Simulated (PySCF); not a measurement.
Isomers of C6H8N2S.

All values: PBE0/pcSseg-1 (PySCF) at GFN2-xTB geometries, gas phase, one conformer each.

(1) Rank by HOMO–LUMO gap, lowest first.
A. `[CH2:1]=[CH:2][c:3]1[n:4][n:5][s:6][c:7]1[CH2:8][CH3:9]` with C1–C2–C3–N4 -1°, S6–C7–C8–C9 -93°
B. `[CH3:1][c:2]1[n:3][s:4][n:5][c:6]1[CH:7]1[CH2:8][CH2:9]1` with N5–C6–C7–C8 34°
C. `[CH2:1]=[CH:2][c:3]1[cH:4][c:5]([S:6][CH3:7])[n:8][nH:9]1` with C1–C2–C3–C4 0°, C4–C5–S6–C7 180°
D. `[H]/[N:4]=[CH:3]/[C:2](=[CH2:1])[C@H:5]1[CH2:6][C:7](=[S:8])[NH:9]1` with C1–C2–C3–N4 -177°, C1–C2–C5–C6 -70°
E. `[CH3:1][S:2][c:3]1[cH:4][n:5][n:6][cH:7][c:8]1[CH3:9]` with C1–S2–C3–C4 -2°
F. `[cH:1]1[n:2][c:3]([CH:4]2[CH2:5][CH2:6][CH2:7]2)[n:8][s:9]1` with N2–C3–C4–C5 -51°, C3–C4–C5–C6 132°, C4–C5–C6–C7 -13°, C5–C6–C7–C4 13°, C3–C4–C7–C6 -132°

(2) Rank by the lowest Hirshfeld charge on any atom, highest value first.
A. `[CH3:1][c:2]1[n:3][s:4][n:5][c:6]1[CH:7]1[CH2:8][CH2:9]1` with N5–C6–C7–C8 34°
B. `[CH2:1]=[CH:2][c:3]1[cH:4][c:5]([S:6][CH3:7])[n:8][nH:9]1` with C1–C2–C3–C4 0°, C4–C5–S6–C7 180°
C. `[H]/[N:4]=[CH:3]/[C:2](=[CH2:1])[C@H:5]1[CH2:6][C:7](=[S:8])[NH:9]1` with C1–C2–C3–N4 -177°, C1–C2–C5–C6 -70°
D. `[CH3:1][c:2]1[n:3][n:4][s:5][c:6]1[CH:7]1[CH2:8][CH2:9]1` with S5–C6–C7–C8 35°
E. `[CH3:1][S:2][c:3]1[cH:4][n:5][n:6][cH:7][c:8]1[CH3:9]` with C1–S2–C3–C4 -2°

(3) Rank by the highest Hirshfeld charge on any atom, lowest value first.
A. `[CH2:1]=[CH:2][c:3]1[n:4][n:5][s:6][c:7]1[CH2:8][CH3:9]` with C1–C2–C3–N4 -1°, S6–C7–C8–C9 -93°
B. `[H]/[N:4]=[CH:3]/[C:2](=[CH2:1])[C@H:5]1[CH2:6][C:7](=[S:8])[NH:9]1` with C1–C2–C3–N4 -177°, C1–C2–C5–C6 -70°
C. `[CH3:1][S:2][c:3]1[cH:4][n:5][n:6][c:7]([CH3:8])[cH:9]1` with C1–S2–C3–C4 1°
D. `[CH3:1][c:2]1[n:3][n:4][c:5]([CH:6]2[CH2:7][CH2:8]2)[s:9]1` with N4–C5–C6–C7 -146°
E. `[CH3:1][c:2]1[n:3][s:4][n:5][c:6]1[CH:7]1[CH2:8][CH2:9]1` with N5–C6–C7–C8 34°

## Answers

(1) D (4.34 eV), C (4.99 eV), E (5.31 eV), A (5.51 eV), B (5.90 eV), F (6.44 eV).

(2) E (-0.120 e), D (-0.134 e), B (-0.153 e), A (-0.199 e), C (-0.261 e).

(3) C (+0.068 e), D (+0.084 e), B (+0.147 e), A (+0.163 e), E (+0.220 e).

All values together:

| SMILES | μ (D) | HOMO (eV) | LUMO (eV) | lowest IAO charge (e) | highest IAO charge (e) | lowest Hirshfeld charge (e) | highest Hirshfeld charge (e) |
| --- | --- | --- | --- | --- | --- | --- | --- |
| Cc1snnc1C1CC1 | 4.09 | -7.05 | -1.23 | -0.428 (C) | +0.448 (S) | -0.132 (N) | +0.155 (S) |
| C=Cc1nnsc1CC | 4.09 | -6.94 | -1.43 | -0.412 (C) | +0.445 (S) | -0.124 (N) | +0.163 (S) |
| C=Cc1cc(SC)n[nH]1 | 2.44 | -6.00 | -1.01 | -0.498 (C) | +0.299 (H) | -0.153 (N) | +0.158 (H) |
| CSc1cnnc(C)c1 | 3.68 | -6.50 | -1.29 | -0.508 (C) | +0.180 (S) | -0.118 (N/C) | +0.068 (C) |
| c1nc(C2CCC2)ns1 | 1.16 | -7.66 | -1.22 | -0.477 (N) | +0.470 (S) | -0.206 (N) | +0.164 (S) |
| CSc1cnncc1C | 4.42 | -6.48 | -1.17 | -0.507 (C) | +0.178 (H) | -0.120 (N) | +0.061 (H) |
| [H]/N=C/C(=C)[C@H]1CC(=S)N1 | 5.69 | -6.04 | -1.70 | -0.441 (N) | +0.283 (H) | -0.261 (S) | +0.147 (H) |
| Cc1nnc(C2CC2)s1 | 3.29 | -7.33 | -0.93 | -0.438 (C) | +0.187 (S) | -0.139 (N) | +0.084 (S) |
| Cc1nsnc1C1CC1 | 2.49 | -7.09 | -1.19 | -0.483 (N) | +0.662 (S) | -0.199 (N) | +0.220 (S) |
| Cc1nnsc1C1CC1 | 4.67 | -7.17 | -1.32 | -0.436 (C) | +0.430 (S) | -0.134 (N) | +0.164 (S) |

Conformers: `[CH3:1][c:2]1[s:3][n:4][n:5][c:6]1[CH:7]1[CH2:8][CH2:9]1` with N5–C6–C7–C8 36°; `[CH2:1]=[CH:2][c:3]1[n:4][n:5][s:6][c:7]1[CH2:8][CH3:9]` with C1–C2–C3–N4 -1°, S6–C7–C8–C9 -93°; `[CH2:1]=[CH:2][c:3]1[cH:4][c:5]([S:6][CH3:7])[n:8][nH:9]1` with C1–C2–C3–C4 0°, C4–C5–S6–C7 180°; `[CH3:1][S:2][c:3]1[cH:4][n:5][n:6][c:7]([CH3:8])[cH:9]1` with C1–S2–C3–C4 1°; `[cH:1]1[n:2][c:3]([CH:4]2[CH2:5][CH2:6][CH2:7]2)[n:8][s:9]1` with N2–C3–C4–C5 -51°, C3–C4–C5–C6 132°, C4–C5–C6–C7 -13°, C5–C6–C7–C4 13°, C3–C4–C7–C6 -132°; `[CH3:1][S:2][c:3]1[cH:4][n:5][n:6][cH:7][c:8]1[CH3:9]` with C1–S2–C3–C4 -2°; `[H]/[N:4]=[CH:3]/[C:2](=[CH2:1])[C@H:5]1[CH2:6][C:7](=[S:8])[NH:9]1` with C1–C2–C3–N4 -177°, C1–C2–C5–C6 -70°; `[CH3:1][c:2]1[n:3][n:4][c:5]([CH:6]2[CH2:7][CH2:8]2)[s:9]1` with N4–C5–C6–C7 -146°; `[CH3:1][c:2]1[n:3][s:4][n:5][c:6]1[CH:7]1[CH2:8][CH2:9]1` with N5–C6–C7–C8 34°; `[CH3:1][c:2]1[n:3][n:4][s:5][c:6]1[CH:7]1[CH2:8][CH2:9]1` with S5–C6–C7–C8 35°.

Timing: 10 timed runs behind this (PBE0/pcSseg-1 NMR shielding; inputs of 17 atoms) took 29 s to 3 min of wall time each (median 81 s), on one thread of various Arm Neoverse and Intel Xeon processors (where recorded). Some hosts were shared with other jobs.
